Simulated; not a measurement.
Reactions of C2H6SSi (`C=C([SiH3])S`).

Gas-phase electronic energies from the program, PBE0-D4/def2-TZVP geometries. CBS: MP2 limit from def2 TZ/QZ plus the TZ coupled-cluster correction, frozen cores. This one scheme is used for every species. DFT in def2-TZVPP. For Ga, Ge outer-core shells are correlated without core-valence functions, which leaves a few kJ/mol of doubt a bond. Scalar relativity is left out up to krypton. Each species was taken in one conformer, which may not be the lowest. Close contacts that the SMILES don't draw, and that count in the energies: S···Si 2.59 Å in `C1[SiH2]CS1`.

| reaction | PBE-D4 (kJ/mol) | HF/CBS(def2) (kJ/mol) | CCSD/CBS(def2) (kJ/mol) | r2SCAN-D4 (kJ/mol) |
| --- | --- | --- | --- | --- |
| `C=C([SiH3])S` + H₂O → `C=C(O)S` + SiH₄ | 48 | 46 | 64 | 49 |
| `C=C([SiH3])S` → `C1[SiH2]CS1` | -56 | -35 | -54 | -54 |
| `C=C([SiH3])S` + `O[Si](F)(Cl)O[SiH3]` → `F[Si](Cl)(O[SiH3])O[SiH3]` + `C=CS` | -90 | -134 | -109 | -103 |
| `C=C([SiH3])S` → `C1CS[SiH2]1` | -112 | -97 | -112 | -111 |
| `C=C([SiH3])S` + `[OH][Ge]([OH])([SH])[Cl]` → `[OH][Ge]([OH])([SiH3])[Cl]` + `C=C(S)S` | 55 | 80 | 69 | 66 |
| `C=C([SiH3])S` + `N[Si](N)(O)[SiH3]` → `C=C(S)[SiH2][SiH3]` + `N[SiH](N)O` | -10 | -12 | -13 | -12 |
| `C=C([SiH3])S` + `[OH][GeH]([F])[F]` → `[F][GeH]([F])[O][SiH3]` + `C=CS` | -79 | -124 | -100 | -92 |
| `C=C([SiH3])S` + `[OH][GaH][F]` → `[F][GaH][O][SiH3]` + `C=CS` | -86 | -133 | -106 | -100 |
| `C=C([SiH3])S` + ethanol → `CCO[SiH3]` + `C=CS` | -74 | -109 | -89 | -86 |
| `C=C([SiH3])S` + `[NH2][AlH2]` → `C=C([SiH3])[NH][AlH2]` + H₂S | 5 | 8 | 10 | 7 |

Question: Give the CCSD(T)/CBS values in the same order. (Best estimate.)

Answer: Computed: 64, -53, -104, -110, 68, -13, -95, -101, -85, 10 kJ/mol.

Largest T1 diagnostic: 0.015, for `[OH][GaH][F]`.

Wall-clock times of runs on species here (3 to 13 atoms): PBE-D4/def2-TZVPP single point (24 runs), 0.2 to 12 s each on 2 to 4 threads, plus one NVIDIA H100 GPU for 3 of the runs; PBE0-D4/def2-TZVP vibrational analysis (18 runs), 0.8 s to 3.6 min each on 2 to 4 threads, plus one NVIDIA H100 GPU for one of the runs. They ran on various AMD EPYC, Arm Neoverse and Intel Xeon processors (where recorded). Some hosts and some GPUs were shared with other jobs. The program was a development build.
